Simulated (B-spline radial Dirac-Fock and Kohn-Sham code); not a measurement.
Magnetic form factor of the 4d shell of Rf⁶³⁺

System: the Rf⁶³⁺ ion, [Kr] 4d5 (predicted ground configuration).

Calculated with a radial B-spline solver, using configuration-average Dirac-Fock orbitals. ⟨j_K⟩ is the integral of the 4d radial density with the spherical Bessel function j_K(4πsr), s = sin θ/λ.

| s (Å⁻¹) | ⟨j0⟩ | ⟨j2⟩ | ⟨j4⟩ |
| --- | --- | --- | --- |
| 0 | 1.0000 | 0.0000 | 0.0000 |
| 0.05 | 0.9986 | 0.0006 | 0.0000 |
| 0.1 | 0.9943 | 0.0023 | 0.0000 |
| 0.15 | 0.9872 | 0.0051 | 0.0000 |
| 0.2 | 0.9773 | 0.0090 | 0.0000 |
| 0.25 | 0.9648 | 0.0140 | 0.0001 |
| 0.3 | 0.9496 | 0.0200 | 0.0001 |
| 0.35 | 0.9320 | 0.0269 | 0.0003 |
| 0.4 | 0.9120 | 0.0346 | 0.0004 |
| 0.45 | 0.8898 | 0.0431 | 0.0007 |
| 0.5 | 0.8655 | 0.0524 | 0.0011 |
| 0.6 | 0.8115 | 0.0725 | 0.0021 |
| 0.7 | 0.7514 | 0.0942 | 0.0038 |
| 0.8 | 0.6869 | 0.1166 | 0.0062 |
| 0.9 | 0.6195 | 0.1389 | 0.0094 |
| 1 | 0.5509 | 0.1602 | 0.0136 |
| 1.1 | 0.4826 | 0.1799 | 0.0187 |
| 1.2 | 0.4161 | 0.1972 | 0.0248 |
| 1.4 | 0.2929 | 0.2229 | 0.0396 |
| 1.6 | 0.1888 | 0.2349 | 0.0570 |

Radial moments of the shell: ⟨r²⟩ = 0.07769, ⟨r⁴⟩ = 0.008803, ⟨r⁶⟩ = 0.001300 in powers of bohr.
